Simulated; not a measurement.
Values are calculated unless marked as measured or tabulated.
Species: the samarium ion Sm4+. Configuration: [Xe] 4f3.5 5f0.5 (fractional occupations, a model configuration). Code: a radial shooting solver on a logarithmic mesh with Libxc functionals. Model: scalar-relativistic Kohn-Sham, BLYP, spin-unpolarised, spherical densities, finite nucleus; Fermi nuclear charge, rms radius 5.0819 fm.

Local quantities along the radius. ELF = 1/(1 + alpha^2) is the electron localisation function; alpha = (tau - tau_W)/tau_unif compares the Pauli kinetic energy density with that of the uniform gas. tau is taken from the large components.

```
   r/bohr * ELF (the largest magnitude, 0.999, reaches the edge; | marks zero)
  0.00202 |                                                      *
 0.002333 |                                                      *
 0.002716 |                                                      *
 0.003162 |                                                      *
 0.003681 |                                                      *
 0.004285 |                                                      *
 0.004988 |                                                      *
 0.005807 |                                                      *
 0.006761 |                                                      *
 0.007871 |                                                      *
 0.009163 |                                                      *
  0.01067 |                                                     *
  0.01242 |                                                    *
  0.01434 |                                                   *
   0.0167 |                                                *
  0.01944 |                                          *
  0.02263 |                                *
  0.02634 |                       *
  0.03067 |                  *
   0.0357 |                 *
  0.04156 |                      *
  0.04838 |                             *
  0.05632 |                                    *
  0.06557 |                                        *
  0.07633 |                                       *
  0.08887 |                                  *
   0.1026 |                         *
   0.1195 |                  *
   0.1391 |                   *
   0.1619 |                           *
   0.1885 |                                    *
   0.2195 |                                        *
   0.2555 |                                     *
   0.2974 |                         *
   0.3462 |            *
   0.4031 |              *
   0.4692 |                             *
   0.5463 |                                       *
    0.636 |                                       *
   0.7345 |                                *
    0.855 |                    *
   0.9954 |               *
    1.159 |                     *
    1.349 |                                 *
     1.57 |                                       *
    1.828 |                                    *
    2.128 |                      *
    2.478 |    *
    2.885 |*
    3.358 *
    3.909 *
    4.515 *
    5.256 *
    6.119 *
    7.123 *
    8.293 *
    9.654 *
```

On this mesh the ELF has minima near r = 0.036, 0.12, 0.35, 1.00 bohr, which separate the shells, and maxima near 0.066 (0.74), 0.22 (0.75), 0.55 (0.72), 1.6 (0.72).

Time and hardware: the calculation behind this took 0.13 s on one thread of Arm Neoverse V2. The host was shared with other jobs.
